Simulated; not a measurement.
Species: the actinium ion Ac2+. Configuration: [Xe] 4f14 5d10 6s1 6p6 7s2 (not the ground configuration).

All-electron calculation, scalar-relativistic Kohn-Sham, AM05, spin-polarised, spherical densities, point nucleus; open shells are filled with parallel spins first (spin-orbit coupling, left out, can overturn this in heavy ions). Program: a radial shooting solver on a logarithmic mesh with Libxc functionals.

Energy parts (eV):
part                       energy
total                  -699040.67
kinetic                 812077.78
electron-nucleus      -1759765.91
Hartree                 260395.09
exchange-correlation    -11747.62

Orbitals (lengths in bohr, moments of r in powers of bohr):
\begin{tabular}{lrrrr}
orbital & occ. & eigenvalue (eV) & <1/r> & <r> \\ \hline
1s up & 1 & -107070.1 & 116.0 & 0.01432 \\
1s down & 1 & -107070.0 & 116.0 & 0.01432 \\
2s up & 1 & -19784.43 & 27.29 & 0.06019 \\
2s down & 1 & -19784.39 & 27.29 & 0.06019 \\
2p up & 3 & -16613.75 & 23.15 & 0.05564 \\
2p down & 3 & -16613.71 & 23.15 & 0.05564 \\
3s up & 1 & -4948.884 & 10.08 & 0.1553 \\
3s down & 1 & -4948.844 & 10.08 & 0.1553 \\
3p up & 3 & -4061.502 & 8.904 & 0.1588 \\
3p down & 3 & -4061.461 & 8.904 & 0.1588 \\
3d up & 5 & -3253.708 & 8.295 & 0.1443 \\
3d down & 5 & -3253.670 & 8.295 & 0.1443 \\
4s up & 1 & -1244.456 & 4.385 & 0.3378 \\
4s down & 1 & -1244.396 & 4.385 & 0.3378 \\
4p up & 3 & -954.3108 & 3.883 & 0.3627 \\
4p down & 3 & -954.2439 & 3.883 & 0.3627 \\
4d up & 5 & -649.6591 & 3.506 & 0.3775 \\
4d down & 5 & -649.5845 & 3.506 & 0.3775 \\
4f up & 7 & -321.6605 & 3.154 & 0.3787 \\
4f down & 7 & -321.5838 & 3.154 & 0.3787 \\
5s up & 1 & -283.3359 & 1.948 & 0.7134 \\
5s down & 1 & -283.1984 & 1.948 & 0.7133 \\
5p up & 3 & -195.5407 & 1.682 & 0.8041 \\
5p down & 3 & -195.3619 & 1.683 & 0.8035 \\
5d up & 5 & -100.4692 & 1.376 & 0.9581 \\
5d down & 5 & -100.1250 & 1.379 & 0.9559 \\
6s up & 1 & -59.7680 & 0.8376 & 1.566 \\
6s down & 0 & -58.8849 & 0.8362 & 1.570 \\
6p up & 3 & -38.0455 & 0.6846 & 1.885 \\
6p down & 3 & -37.3338 & 0.6791 & 1.899 \\
6d up & 0 & -16.8100 & 0.4710 & 2.702 \\
6d down & 0 & -16.5606 & 0.4633 & 2.735 \\
7s up & 1 & -16.2934 & 0.3612 & 3.512 \\
7s down & 1 & -16.2313 & 0.3603 & 3.524 \\
7p up & 0 & -11.2776 & 0.2911 & 4.335 \\
7p down & 0 & -11.2142 & 0.2908 & 4.351 \\
\end{tabular}

The highest occupied level is 7s down at -16.231 eV. The configuration is held as typed, so some empty levels lie below it. The density falls to 0.001 e/bohr^3 at r = 4.86 bohr.

Time and hardware: the run behind this took 0.37 s of wall time on one thread (processor not recorded).
